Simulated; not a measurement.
Reaction (redistribution): `N=C[SiH](N)N` + `[OH][GaH][OH]` → `N[SiH](N)O` + `N=[CH][GaH][OH]`

Calculated with an electronic-structure code (gas phase, PBE0-D4/def2-TZVP geometries, no zero-point term in ΔE). CCSD(T)/CBS is the MP2 limit (def2-TZVPP, def2-QZVPP) plus CCSD(T) − MP2 in def2-TZVPP, frozen cores. Functionals use def2-TZVPP. For Ga outer-core shells are correlated without core-valence functions, which leaves a few kJ/mol of doubt a bond. Scalar relativity is left out up to krypton. Each species was taken in one conformer, which may not be the lowest.

`N=C[SiH](N)N`:

Z-matrix (Å, degrees):
```
Si
C 1 1.897
N 1 1.696 2 102.0
N 1 1.707 2 115.1 3 121.5
H 1 1.494 2 106.9 3 -124.7
N 2 1.272 1 119.6 3 8.0
H 2 1.103 1 119.0 3 -172.4
H 3 1.004 1 125.2 2 -172.1
H 3 1.009 1 117.4 2 -13.4
H 4 1.006 1 123.1 2 -66.0
H 4 1.005 1 122.4 2 99.6
H 6 1.022 2 112.1 1 179.7
```

`[OH][GaH][OH]`:

Z-matrix (Å, degrees):
```
Ga
O 1 1.777
O 1 1.786 2 112.5
H 1 1.547 2 121.7 3 180.0
H 2 0.960 1 112.6 3 0.0
H 3 0.959 1 114.9 2 -180.0
```

`N[SiH](N)O`:

Cartesian coordinates in Å:
```
N 1.279 0.400 0.572
Si -0.243 -0.331 0.285
N -1.139 0.851 -0.558
O 0.060 -1.780 -0.438
H 2.040 -0.152 0.932
H 1.321 1.347 0.914
H -1.077 -0.729 1.444
H -0.742 1.365 -1.328
H -2.141 0.790 -0.623
H 0.643 -1.761 -1.200
```

`N=[CH][GaH][OH]`:

```xyz
8

N    -1.054   -1.460    0.421
C    -1.036   -0.204    0.603
Ga    0.380    1.040   -0.053
O     1.688    0.289   -1.013
H    -0.245   -1.781   -0.115
H    -1.882    0.195    1.175
H     0.527    2.576    0.146
H     1.623   -0.656   -1.164
```

```json
{"level": "r2SCAN", "ΔE (eV)": "-0.35"}
{"level": "MP2/def2-TZVPP", "ΔE (eV)": "-0.32"}
{"level": "CCSD/def2-TZVPP", "ΔE (eV)": "-0.35"}
{"level": "SCS-MP2/def2-QZVPP", "ΔE (eV)": "-0.32"}
```

(1) What does CCSD(T)/CBS give? (Best estimate.)

Largest T1 diagnostic among the species: 0.015.

## Answers

(1) The program gave: -0.34 eV. The listed levels differ from it by -0.01, 0.02, -0.01, 0.02 eV.

CCSD(T)/CBS has its own doubt, a few kJ/mol and more with outer-core shells, so smaller differences from it don't rank the levels.

Wall-clock times of runs on species here (6 to 12 atoms): PBE0-D4/def2-TZVPP single point (4 runs), 1.1 to 3.6 s each; MP2/def2-QZVPP single point (4 runs), 5.5 to 29 s each; PBE0-D4/def2-TZVP relaxation (4 runs), 10 to 55 s each; CCSD(T)/def2-TZVPP single point (4 runs), 15 s to 3.1 min each; PBE0-D4/def2-TZVP vibrational analysis (3 runs), 31 s to 2.7 min each. They ran on 2 to 4 threads of Arm Neoverse V1 (where recorded). Some hosts were shared with other jobs. The program was a development build.
